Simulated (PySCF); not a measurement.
**Spinor energies of Th⁷¹⁺ (thorium, charge +71)**

Start: [Ar] 3d1; 3d5/2 filled at m_j = +5/2. Calculated with PySCF 2.14 in an uncontracted even-tempered set (15 s from 26 bohr⁻², ratio 2.8; 13 p from 34 bohr⁻², ratio 2.8; 8 d from 34 bohr⁻², ratio 2.8; 3 f from 100 bohr⁻², ratio 3): generalised Hartree-Fock with the X2C-1e Hamiltonian and a Gaussian nucleus; one run each with spin-orbit coupling (SO) screened by Boettger's factors, then bare. This is a chosen level, not necessarily the ground level.

```csv
spinor shell,electrons,"ε, screened SO (eV)","ε, bare SO (eV)",weight of nominal j (bare SO),"rms radius, bare SO (bohr)"
1s1/2,2,-116181.9,-116178.9,1.000,0.0158
2s1/2,2,-26349.1,-26348.4,1.000,0.0634
2p1/2,2,-25620.8,-25697.6,1.000,0.0530
2p3/2,4,-22138.6,-22119.3,1.000,0.0622
3s1/2,2,-10261.9,-10261.8,1.000,0.156
3p1/2,2,-9965.1,-9984.7,1.000,0.147
3d5/2,1,-8535.9,-8526.6,1.000,0.142
```

(1) Where does 3p3/2 lie, and what is the 3p spin-orbit splitting (bare SO)?

```tsv
quantity	screened SO	bare SO
E (hartree)	-20588.22629	-20591.50875
M_J	5/2	5/2
⟨J²⟩	8.750	8.750
⟨L²⟩	6.141	6.149
⟨S²⟩	0.891	0.899
```

Each row is a mean over spinors that exchange with the open shell spreads, by up to 34.131 eV (3p3/2).

Breit and QED terms are absent; they matter most for the inner s and p1/2 levels.

Densities and radii are taken from the X2C orbitals without a picture-change correction, which distorts them close to the nucleus.

Answers

(1) At -9049.2 eV, 935.55 eV above 3p1/2.
